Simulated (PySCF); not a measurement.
Substituent chemical shifts

Parent skeleton `[SiH3:1][CH:2]=[CH:3][SiH3:4]`; one hydrogen on atom 2 is replaced by X. Hydrogens on one atom are averaged.

Calculated, not measured (PySCF 2.14): GFN2-xTB structure, NMR shieldings at PBE0/pcSseg-1/GIAO. One conformer, gas phase, no relativistic terms, averaged over atoms made equivalent by symmetry, fast rotation or ring inversion.

δ = σ(ref) − σ, references computed at the same level: ²⁹Si and ¹³C and ¹H against TMS.

Parent (X = H): Si1 -85.0, C2 152.8, C3 152.8, Si4 -85.0, H(Si1) 4.21, H(C3) 7.30, H(Si4) 4.21 ppm. Effects are Δδ = δ(X) − δ(H), positive for deshielding.

(1) Give Δδ (ppm) for X = OCHO, NMe2, cPr, CN, nPr, CH2F, OC2H5, C(S)CH3, Ph.

(2) Which position responds most, and to which substituents?

## Answers

(1) 
```tsv
X	SMILES	Si1	C2	C3	Si4	H(Si1)	H(C3)	H(Si4)
OCHO	O=CO/C([SiH3])=C/[SiH3]	-6.5	+15.9	-29.4	+1.0	+0.41	-0.78	+0.08
NMe2	CN(C)/C([SiH3])=C\[SiH3]	+4.1	+22.5	-37.5	-3.4	+0.02	-2.08	-0.05
cPr	[SiH3]/C=C(/[SiH3])C1CC1	+8.7	+19.2	-14.5	-6.7	-0.23	-0.85	+0.02
CN	N#C/C([SiH3])=C/[SiH3]	+10.7	-18.9	+18.3	+1.5	+0.17	+0.78	+0.05
nPr	CCC/C([SiH3])=C\[SiH3]	+12.6	+17.8	-10.1	-6.0	-0.05	-0.76	-0.03
CH2F	FC/C([SiH3])=C\[SiH3]	+14.5	+21.9	-16.0	-8.2	+0.06	-0.51	-0.21
OC2H5	CCO/C([SiH3])=C/[SiH3]	+6.9	+26.8	-56.7	-1.9	+0.02	-2.34	+0.01
C(S)CH3	CC(=S)/C([SiH3])=C\[SiH3]	+17.7	+8.7	+23.7	-4.5	+0.27	+0.37	+0.13
Ph	[SiH3]/C=C(\[SiH3])c1ccccc1	+8.1	+20.6	-7.8	-0.5	+0.10	-0.52	+0.07
```

(2) C3: from -56.7 ppm with OC2H5 to +23.7 ppm with C(S)CH3.

Timing: 10 timed runs behind this (PBE0/pcSseg-1 NMR shielding; inputs of 12 to 22 atoms) took 9.3 s to 1.9 min of wall time each (median 51 s), on one thread of Arm Neoverse N1 or Arm Neoverse V2 (where recorded). Some hosts were shared with other jobs, which can slow a run.
